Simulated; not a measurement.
The numbers below are computed, except where a source is named.
No91+, configuration [Ne] 3s1.

Level of theory: scalar-relativistic Kohn-Sham, PBEsol, spin-polarised, spherical densities, finite nucleus; open shells are filled with parallel spins first (spin-orbit coupling, left out, can overturn this in heavy ions); Fermi nuclear charge, rms radius 5.9 fm (estimated from 0.836 A^(1/3) + 0.57 fm) (a radial shooting solver on a logarithmic mesh with Libxc functionals).

Energy parts (eV):
total: -644408.68
kinetic: 860038.90
electron-nucleus: -1534892.00
Hartree: 36251.45
exchange-correlation: -5807.03

Orbitals (lengths in bohr, moments of r in powers of bohr):
orbital  occ.  eigenvalue (eV)  <1/r>
1s up       1        -159929.1  149.9
1s down     1        -159920.7  149.9
2s up       1        -38734.48  35.82
2s down     1        -38726.41  35.82
2p up       3        -32801.86  27.99
2p down     3        -32794.05  27.99
3s up       1        -15819.10  14.07
3s down     0        -15779.62  14.08

The highest occupied level is 3s up at -15819.1 eV. For comparison, the ionisation energy in NIST's Atomic Spectra Database is 15800 eV (theoretical). In exact Kohn-Sham theory the highest level is minus the ionisation energy, but local and semilocal functionals leave it too shallow, through self-interaction and a potential that decays too fast; potentials with the right tail come closer. The density falls to 0.001 e/bohr^3 at r = 0.35 bohr. Spin moment in Bohr magnetons: 1.

Run time: the calculation behind this needed 0.1 s (wall time) on one thread (processor not recorded).
